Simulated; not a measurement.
System: 3-methylselanylprop-1-ene, C4H8Se, net charge 0, singlet state. SMILES: C=CC[Se]C

Atoms: C1, C2, C3, Se4, C5, H6, H7, H8, H9, H10, H11, H12, H13. Bonds: C1-C2, C1-H6, C1-H7, C2-C3, C2-H8, C3-Se4, C3-H9, C3-H10, Se4-C5, C5-H11, C5-H12, C5-H13.

Optimised bond lengths (Å) and angles (degrees) at several levels: HF/def2-TZVP with the program; SVWN5/def2-TZVP with the program; PBE/def2-TZVP with the program; r2SCAN/def2-TZVP with the program; B3LYP-D3(BJ)/def2-TZVP with the program; PBE0/def2-TZVP with the program; wB97X-V/def2-TZVP with the program.

| coordinate | HF/def2-TZVP | SVWN5/def2-TZVP | PBE/def2-TZVP | r2SCAN/def2-TZVP | B3LYP-D3(BJ)/def2-TZVP | PBE0/def2-TZVP | wB97X-V/def2-TZVP |
|---|---|---|---|---|---|---|---|
| C1-C2 | 1.315 | 1.328 | 1.338 | 1.330 | 1.328 | 1.327 | 1.327 |
| C1-H6 | 1.076 | 1.096 | 1.093 | 1.086 | 1.084 | 1.086 | 1.087 |
| C1-H7 | 1.074 | 1.093 | 1.091 | 1.083 | 1.082 | … | 1.085 |
| C2-C3 | 1.495 | 1.470 | 1.488 | 1.484 | 1.486 | 1.484 | 1.495 |
| C2-H8 | 1.077 | 1.098 | 1.095 | 1.088 | 1.086 | … | 1.089 |
| C3-Se4 | 1.963 | 1.956 | 1.993 | 1.980 | 1.989 | … | 1.957 |
| C3-H9 | 1.080 | 1.102 | 1.098 | 1.091 | 1.088 | … | 1.092 |
| C3-H10 | 1.082 | 1.103 | 1.100 | 1.093 | 1.090 | … | 1.094 |
| C2-C1-H6 | 121.8 | 120.9 | 121.4 | 121.3 | 121.5 | 121.4 | 121.4 |
| C2-C1-H7 | 121.3 | 121.7 | 121.5 | 121.5 | 121.6 | 121.5 | 121.4 |

Problem. Fill in the missing entries.

Solution. 
- C1-H7, PBE0/def2-TZVP: 1.084
- C2-H8, PBE0/def2-TZVP: 1.087
- C3-Se4, PBE0/def2-TZVP: 1.966
- C3-H9, PBE0/def2-TZVP: 1.090
- C3-H10, PBE0/def2-TZVP: 1.092
